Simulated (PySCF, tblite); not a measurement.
Isomers of CH12Si4. All values are computed: GFN2-xTB (tblite) harmonic vibrations without scaling, gas phase. The method is semi-empirical: single wavenumbers can be off by several per cent or more. Modes of hydrogen on silicon can be 10 to 20 % off. One conformer each.

Electronic energies: PBE0-D3(BJ)/def2-SVP at its own geometries (PySCF, gas phase).

| SMILES | electronic energy, lowest = 0 (kJ/mol) |
| --- | --- |
| C[Si]([SiH3])([SiH3])[SiH3] | 3.5 |
| C[SiH2][SiH]([SiH3])[SiH3] | 0.0 |
| [SiH3]C[SiH2][SiH2][SiH3] | 21.6 |
| C[Si@H]([SiH3])[SiH2][SiH3] | 8.6 |

Q: How do GFN2-xTB zero-point energies change the relative energies?

A: 
| SMILES | ZPE (kJ/mol) | of it from modes above 1550 cm⁻¹ | electronic (kJ/mol) | with ZPE, lowest = 0 (kJ/mol) | lowest mode (cm⁻¹) | rings |
| --- | --- | --- | --- | --- | --- | --- |
| C[SiH2][SiH]([SiH3])[SiH3] | 285.2 | 172.7 | 0.0 | 0.0 | 12 | 0 |
| C[Si]([SiH3])([SiH3])[SiH3] | 284.2 | 174.0 | 3.5 | 2.5 | 32 | 0 |
| C[Si@H]([SiH3])[SiH2][SiH3] | 284.9 | 172.1 | 8.6 | 8.3 | 8 | 0 |
| [SiH3]C[SiH2][SiH2][SiH3] | 279.8 | 167.1 | 21.6 | 16.3 | 10i | 0 |

The zero-point energies span 5.4 kJ/mol, from `[SiH3]C[SiH2][SiH2][SiH3]` to `C[SiH2][SiH]([SiH3])[SiH3]`. Slightly imaginary modes are left out of the zero-point energy: `[SiH3]C[SiH2][SiH2][SiH3]` 9.8i cm⁻¹. The order is unchanged.

Q: And how do the electronic energies of GFN2-xTB itself compare?

A: `C[SiH2][SiH]([SiH3])[SiH3]` 28.6; `C[Si]([SiH3])([SiH3])[SiH3]` 28.6; `C[Si@H]([SiH3])[SiH2][SiH3]` 27.1; `[SiH3]C[SiH2][SiH2][SiH3]` 0.0 kJ/mol, lowest = 0. Against the energies above, taken from the same isomer `C[SiH2][SiH]([SiH3])[SiH3]`, the largest difference is 50.2 kJ/mol. The two levels were optimised apart and needn't hold the same conformer.

Wall times with 17 atoms in the input: PBE0-D3(BJ)/def2-SVP geometry optimisation in PySCF (4 runs), 2.8 to 5.5 min each. They ran on one thread of Intel Xeon at 2.5 GHz. Each time covers all that its run computed. The hosts were shared with other jobs.
